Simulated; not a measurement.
Saddle point of CH₅BFNS, closed shell (CH₅BFNS ([CH3][NH][B]([F])[SH]) → CH₅N ([CH3][NH2]) + BSF (still joined by a long B–N bond); bonds formed: N2–H5; bonds broken: S4–H5; bonds weakened to dative contacts: B1–N2), PBE0-D4/def2-TZVP structure:

| atom | x (Å) | y (Å) | z (Å) |
| --- | --- | --- | --- |
| B1 | -0.6244 | 0.1644 | 1.2059 |
| N2 | 0.5052 | 0.0286 | 0.1836 |
| C3 | 0.1616 | -0.4362 | -1.1592 |
| S4 | -0.6388 | 1.8518 | 1.6710 |
| H5 | 0.4388 | 1.3507 | 0.5583 |
| F6 | -1.3676 | -0.8831 | 1.5260 |
| H7 | 1.3248 | -0.4482 | 0.5472 |
| H8 | -0.2059 | -1.4663 | -1.1557 |
| H9 | 1.0295 | -0.3692 | -1.8159 |
| H10 | -0.6232 | 0.2076 | -1.5611 |

Energies are electronic, without zero-point energy. Barriers and step energies count from the start structure reached by relaxing down the imaginary mode; all methods use the PBE0-D4 structures, on which another method's saddle can fall below an end. Program: an electronic-structure code. Basis: def2-TZVPP, with def2-QZVPP for the basis limit. Cores are frozen in the correlated methods. B3LYP uses VWN-RPA correlation. Extrapolation: Hartree–Fock as exp(−7.88 √X), correlation as X^−2.97.

```
      method  barrier (kJ/mol)  step energy (kJ/mol)
       SPW92             136.3                  86.2
      PBE-D4             147.8                  85.5
     BLYP-D4             162.7                  88.6
   r2SCAN-D4             162.0                  87.8
      B97M-V             173.2                  89.5
     PBE0-D4             165.3                  89.6
    B3LYP-D4             176.3                  92.4
  r2SCAN0-D4                 ?                  90.5
    BHLYP-D4             197.8                  97.3
CAM-B3LYP-D4             184.7                  96.9
     wB97X-V             182.6                  94.5
     wB97M-V             178.2                  91.0
      B2PLYP             176.9                  90.0
    PBE-QIDH             174.3                  89.1
  RPA on PBE             175.9                  88.5
          HF                 ?                 103.5
         MP2                 ?                  83.1
        CCSD             190.1                  91.4
     CCSD(T)             178.2                  87.0
```

Q: Fill in the withheld barriers. (Judge from chemistry; the value comes from the calculation.)

A: Computed: MP2 168.2; r2SCAN0-D4 173.7; HF 234.5 kJ/mol. Each is the energy of the saddle less that of the start structure, by the same method.

For comparison, the barrier by CCSD(T) at an estimated basis limit (MP2 extrapolated from triple and quadruple zeta, plus CCSD(T) − MP2 in triple zeta) is 176.8 kJ/mol.

No T1 diagnostic of these runs exceeds 0.015.

Labels in which every atom is bracketed show which atoms are joined, not bond orders.

For scale, one of the runs: CCSD(T)/def2-TZVPP, 236 basis functions, launched by `dft run in.yaml --threads 4 --pin off --events-out ev --progress --plain --max-ram 9574MiB`. Hardware: 4 CPU threads of an Intel Xeon, shared host. Wall time 2.2 min; peak host memory 4.5 GiB.
